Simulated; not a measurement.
The aluminium ion Al+, configuration [Ne] 3s2. Method: Dirac Kohn-Sham, PBEsol, spin-unpolarised, spherical densities, finite nucleus; Fermi nuclear charge, rms radius 3.061 fm; computed with a radial shooting solver on a logarithmic mesh with Libxc functionals.

Unscreened Slater integrals over Kohn-Sham orbitals (eV). Large and small components are both included.

F0(3s1/2,3s1/2): 10.325
F0(3s1/2,2p3/2): 13.717
G1(3s1/2,2p3/2): 0.89671
F0(3s1/2,2p1/2): 13.721
G1(3s1/2,2p1/2): 0.89524
F0(3s1/2,2s1/2): 13.664
G0(3s1/2,2s1/2): 0.70701
F0(2p3/2,2p3/2): 41.576
F2(2p3/2,2p3/2): 18.929
F0(2p3/2,2p1/2): 41.654
G2(2p3/2,2p1/2): 18.942
F0(2p3/2,2s1/2): 40.247
G1(2p3/2,2s1/2): 24.095
F0(2p1/2,2p1/2): 41.733
F0(2p1/2,2s1/2): 40.314
G1(2p1/2,2s1/2): 24.103
F0(2s1/2,2s1/2): 39.439

The run behind this took 0.04 s (wall time) on one thread of Arm Neoverse V2. The host was shared with other jobs.
